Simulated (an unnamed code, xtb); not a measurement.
**Isomers of C4H6F2O in order of energy**

8 gas-phase structures of C4H6F2O, from a drawn sample of its isomers (lower ones may exist). Each was relaxed with GFN2-xTB; where two conformers were screened, the lower at r2SCAN-D4/def2-SVP is listed:

A. `C[C@@H](F)[C@H]1O[C@H]1F`, a singlet
B. `C[C@@H]1COC1(F)F`, a singlet
C. `C=CC(F)(F)OC`, a singlet
D. `F[C@@H]1CC[C@H](F)O1`, a singlet
E. `CC[C@H](F)C(=O)F`, a singlet
F. `C[C@]1(C(F)F)CO1`, a singlet
G. `CO/C=C/C(F)F`, a singlet
H. `C[C@](F)(C=O)CF`, a singlet

Task: Which do you expect lowest at r2SCAN-D4/def2-SVP, and how would the others follow?

Result: Calculated order at r2SCAN-D4/def2-SVP: E (0.000), D (0.148), B (0.584), H (0.882), C (0.905), G (1.309), F (1.331), A (1.470) eV. Less than 1 kcal/mol parts H and C; G and F, so the order within those pairs means little.

Energies above the lowest of each column, in eV; the last columns are at PBE-D3(BJ)/def2-SVP geometries and were run for some of them only (a dash: not run or not comparable):

| structure | GFN2-xTB | HF/STO-3G | r2SCAN-D4/def2-SVP | PBE-D3(BJ)/def2-SVP | CCSD(T)/def2-SVP + ΔMP2/def2-TZVPP |
| --- | --- | --- | --- | --- | --- |
| E | 0.689 | 1.277 | 0.000 | 0.000 | 0.000 |
| D | 0.000 | 0.000 | 0.148 | 0.174 | 0.070 |
| B | 0.618 | 0.599 | 0.584 | 0.566 | 0.618 |
| H | 1.288 | 1.923 | 0.882 | – | – |
| C | 1.182 | 2.063 | 0.905 | – | – |
| G | 1.300 | 2.317 | 1.309 | – | – |
| F | 1.128 | 1.857 | 1.331 | – | – |
| A | 1.143 | 1.994 | 1.470 | – | – |

CCSD(T)/def2-SVP + ΔMP2/def2-TZVPP puts E lowest of those it was run on; GFN2-xTB picks D, HF/STO-3G picks D. Flexible structures stand in one conformer each, not always the lowest. Frequencies (GFN2-xTB) were run for B, D, E alone. The ΔMP2 step shifts differences by up to 0.166 eV, which makes them less sure. ΔMP2 is the change of the MP2 energy from the smaller to the larger basis.

Over these structures GFN2-xTB departs from r2SCAN-D4/def2-SVP by 0.276 eV on average once a common shift is removed. The r2SCAN-D4/def2-SVP energy: about 2.3 s on a shared host (unnamed code, xtb 6.7.1).

Hardware used for the timed runs behind this: 2 threads of Intel Xeon at 2.7 GHz. The machines were shared, and the unnamed code was a development build.
